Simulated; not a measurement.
Several starts with the same atoms were relaxed. TaH5. Multiplicity 1 throughout.

The numbers are results of PBE-D3(BJ)/def2-TZVP with def2 ECPs, restricted, not measurements.

```
                  start                                                                                                                           first stationary point                                                   final structure  point group  ΔE (kcal/mol)
-  --------------------  -----------------------------------------------------------------------------------------------------------------------------------------------  ----------------------------------------------------------------  -----------  -------------
A     pentagonal planar  saddle of order 4 (C2v; pentagonal planar; against the end: H–Ta 1.80/1.82/1.84 against 1.76/1.80 Å; sorted bond angles differing by up to 45°)  same bonds, five-coordinate with largest angles of 124° and 124°          C4v            0.0
B  trigonal bipyramidal                                                                                                                                          minimum  same bonds, five-coordinate with largest angles of 124° and 124°          C4v            0.0
C      square pyramidal                                                                                                                                          minimum  same bonds, five-coordinate with largest angles of 124° and 124°          C4v            0.0
```

A symmetric start tends to keep its symmetry and may stop on a saddle point; such points were followed down their imaginary modes. ΔE is the electronic energy of the final structure above the lowest one found. Bonds are judged by distance (1.2 times the sum of covalent radii, 1.32 for bridging hydrogen, 1.5 where pieces are held stiffly; atoms across a flat four-ring of two O, N, S or halogen bridges, and doubly bridged s-block atoms, are not joined). An optimiser finds the nearest stationary point, so a lower structure may exist.
Spin–orbit coupling is left out, which matters for heavy atoms.
